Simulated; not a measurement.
Reaction (substitution at a C–C bond): `N#Cc1cccnc1` + NH₃ → `Nc1cccnc1` + `C#N`

Isolated molecules relaxed with PBE0-D4/def2-TZVP; ΔE leaves out vibrations. CCSD(T)/CBS is the MP2 limit (def2-TZVPP, def2-QZVPP) plus CCSD(T) − MP2 in def2-TZVPP, frozen cores. This one scheme is used for every species. Functionals use def2-TZVPP. HSE06 is defined as in plane-wave codes. One conformer a species, not always the lowest.

CCSD(T)/CBS gives +43.0 kJ/mol.

(1) Another level gave +41.3 kJ/mol. Which?
A. HF/def2-TZVPP
B. HSE06-D4/def2-TZVPP
C. LC-ωPBE/def2-TZVPP
D. LDA (SPW92)/def2-TZVPP

Largest T1 diagnostic among the species: 0.014.

Answers

(1) B. HSE06-D4 41.3, LC-ωPBE 37.0, HF/def2-TZVPP 47.9, LDA (SPW92) 31.1 kJ/mol.

In def2-TZVPP, CCSD(T) changes the Hartree–Fock value by −4.5 kJ/mol (the triples alone add +0.8 kJ/mol) and MP2 changes it by −4.6 kJ/mol. Leaving LDA and LC-ωPBE aside and taking each functional with its dispersion term where it has one, the values, not all of them listed here, spread over 8.1 kJ/mol, from CAM-B3LYP-D4 to B97M-V. LDA lies −8.4 kJ/mol from PBE without D4.

CCSD(T)/CBS has its own doubt, a few kJ/mol and more with outer-core shells, so smaller differences from it don't rank the levels.

Wall times of runs on species here: PBE0-D4/def2-TZVP vibrational analysis (4 runs), 3.6 s to 1.8 min each. They ran on 2 threads of AMD EPYC 7R13 (where recorded), plus one NVIDIA H100 GPU for 2 of the runs. Some shared hosts and GPUs; development build.
